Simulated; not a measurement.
Task: These are the eigenvalues of the occupied orbitals of an atom or ion with whole-number occupations (hartree). All-electron calculation, scalar-relativistic Kohn-Sham, exchange-only LDA, spin-polarised, spherical densities, point nucleus. Program: a radial shooting solver on a logarithmic mesh with Libxc functionals.

1s up: -3954.377
1s down: -3954.354
2s up: -746.6781
2s down: -746.6647
2p up: -630.2697
2p down: -630.2516
3s up: -201.0422
3s down: -201.0272
3p up: -168.4467
3p down: -168.4304
3d up: -138.8198
3d down: -138.8042
4s up: -64.41443
4s down: -64.38850
4p up: -53.69076
4p down: -53.66159
4d up: -42.45436
4d down: -42.42083
4f up: -30.37492
4f down: -30.33826
5s up: -27.67599
5s down: -27.52826
5p up: -24.00141
5p down: -23.84338

Which element is it, and in what charge state? The configuration may be excited. Open shells, if any, are filled with parallel spins first.

Result: Z = 89, actinium, charge +23: Ac23+ in [Kr] 4d10 4f14 5s2 5p4. The list shows which subshells hold electrons but not how many an open one holds; the 1s level, -3954.4 hartree, gives Z - s = 88.9 by -(Z - s)^2/2, which with screening and relativity narrows Z to a few neighbours, and the depths of the outer levels then fix element, charge and occupations together.

The calculation behind this needed 0.3 s of wall time on one thread (processor not recorded).
